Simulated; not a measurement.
Species: Rb3+. Configuration: [Ar] 3d10 4s2 4p4. Method: scalar-relativistic Kohn-Sham, SCAN, spin-polarised, spherical densities, finite nucleus; open shells are filled with parallel spins first (spin-orbit coupling, left out, can overturn this in heavy ions); meta-GGA in the generalised Kohn-Sham scheme; Fermi nuclear charge, rms radius 4.2036 fm; computed with a radial shooting solver on a logarithmic mesh with Libxc functionals.

Radial electron density D(r) = 4 pi r^2 rho(r):

r (bohr)  D(r) (e/bohr)  spin D(r)
0.002353          2.506  0.0000168
0.002696          3.175  0.0000226
0.003088          4.007  0.0000307
0.003538          5.036  0.0000424
0.004054          6.299  0.0000592
0.004644          7.835  0.0000840
0.005321          9.684   0.000121
0.006096          11.88   0.000177
0.00704           14.62   0.000270
0.008066          17.61   0.000406
0.009241          20.99   0.000618
0.01059           24.70   0.000948
0.01213           28.65    0.00146
0.0139            32.71    0.00225
0.01592           36.67    0.00347
0.01824           40.27    0.00533
0.02106           43.38    0.00831
0.02413           45.36     0.0125
0.02765           46.18     0.0186
0.03168           45.77     0.0271
0.03629           44.27     0.0387
0.04158           42.08     0.0539
0.04764           39.86     0.0728
0.05458           38.42     0.0950
0.06303           38.57      0.120
0.07221           40.73      0.142
0.08273           44.67      0.156
0.09478           49.50      0.159
0.1086            53.71      0.143
0.1244            55.62      0.108
0.1425            54.13     0.0593
0.1633            49.23     0.0120
0.1886            41.90    -0.0116
0.2161            35.50     0.0146
0.2475            31.90     0.0949
0.2836            32.06      0.215
0.3249            35.02      0.332
0.3723            38.35      0.389
0.4265            39.30      0.341
0.4886            36.41      0.203
0.5643            29.67     0.0366
0.6465            21.84    -0.0266
0.7407            14.83      0.112
0.8486            9.986      0.442
0.9722            7.421      0.906
1.114             6.385       1.35
1.276             5.859       1.63
1.462             5.129       1.64
1.689             3.935       1.36
1.935             2.637      0.957
2.216             1.499      0.563
2.539            0.7112      0.272
2.909            0.2765      0.107
3.333           0.08628     0.0330
3.818           0.02115    0.00786
4.375          0.003962    0.00140
5.052         0.0004836   0.000157

D(r) has 3 maxima, at r = 0.0283, 0.126, 0.413 bohr, and minima at 0.0582, 0.264 bohr, inside which lie 2.06, 11.06 electrons.

The calculation behind this took 0.41 s of wall time on one thread (processor not recorded).
